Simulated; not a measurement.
All-electron atom: Fr21+ in [Kr] 4d10 4f14 5s2 5p4 (the NIST ground configuration).

All-electron calculation, Dirac Kohn-Sham, PBE, spin-unpolarised, spherical densities, finite nucleus; open shells fill j = l - 1/2 first; Fermi nuclear charge, rms radius 5.6951 fm. Program: a radial shooting solver on a logarithmic mesh with Libxc functionals.

Energy parts (hartree):
| part | energy |
|---|---|
| total | -24154.8484 |
| kinetic | 28786.2445 |
| electron-nucleus | -60463.5071 |
| Hartree | 7936.7416 |
| exchange-correlation | -414.3274 |

Orbitals (lengths in bohr, moments of r in powers of bohr):
1s1/2: occ. 2; eigenvalue (hartree) -3733.709; <r> 0.01481; small-component weight 1.12e-01
2s1/2: occ. 2; eigenvalue (hartree) -697.2510; <r> 0.06148; small-component weight 2.61e-02
2p1/2: occ. 2; eigenvalue (hartree) -672.2577; <r> 0.05010; small-component weight 2.62e-02
2p3/2: occ. 4; eigenvalue (hartree) -565.3250; <r> 0.05965; small-component weight 2.26e-02
3s1/2: occ. 2; eigenvalue (hartree) -185.2556; <r> 0.1598; small-component weight 8.89e-03
3p1/2: occ. 2; eigenvalue (hartree) -173.8239; <r> 0.1505; small-component weight 8.84e-03
3p3/2: occ. 4; eigenvalue (hartree) -149.5191; <r> 0.1677; small-component weight 7.80e-03
3d3/2: occ. 4; eigenvalue (hartree) -130.9081; <r> 0.1451; small-component weight 7.69e-03
3d5/2: occ. 6; eigenvalue (hartree) -125.8348; <r> 0.1503; small-component weight 7.42e-03
4s1/2: occ. 2; eigenvalue (hartree) -57.86755; <r> 0.3487; small-component weight 3.17e-03
4p1/2: occ. 2; eigenvalue (hartree) -52.77901; <r> 0.3478; small-component weight 3.07e-03
4p3/2: occ. 4; eigenvalue (hartree) -46.56714; <r> 0.3824; small-component weight 2.68e-03
4d3/2: occ. 4; eigenvalue (hartree) -38.30872; <r> 0.3810; small-component weight 2.48e-03
4d5/2: occ. 6; eigenvalue (hartree) -37.14117; <r> 0.3915; small-component weight 2.38e-03
4f5/2: occ. 6; eigenvalue (hartree) -26.32751; <r> 0.3840; small-component weight 2.05e-03
4f7/2: occ. 8; eigenvalue (hartree) -26.03382; <r> 0.3891; small-component weight 2.01e-03
5s1/2: occ. 2; eigenvalue (hartree) -24.14552; <r> 0.7041; small-component weight 1.10e-03
5p1/2: occ. 2; eigenvalue (hartree) -22.11984; <r> 0.7262; small-component weight 1.03e-03
5p3/2: occ. 2; eigenvalue (hartree) -20.44273; <r> 0.7824; small-component weight 9.32e-04

The highest occupied level is 5p3/2 at -556.28 eV. The density falls to 0.001 e/bohr^3 at r = 1.67 bohr. Summed over all electrons, <r^2> = 9.573 bohr^2, which gives a Langevin (diamagnetic) susceptibility term of -7.58 x 10^-6 cm^3/mol. For comparison, the ionisation energy in NIST's Atomic Spectra Database is 590 eV (theoretical). In exact Kohn-Sham theory the highest level is minus the ionisation energy, but local and semilocal functionals leave it too shallow, through self-interaction and a potential that decays too fast; potentials with the right tail come closer. The electron density at the nucleus is 4.088e+06 e/bohr^3.

Beside tabulated values, note that spin-unpolarised runs miss the spin-polarisation part of the exchange energy of open shells.

The run behind this took 0.13 s on one thread (processor not recorded).
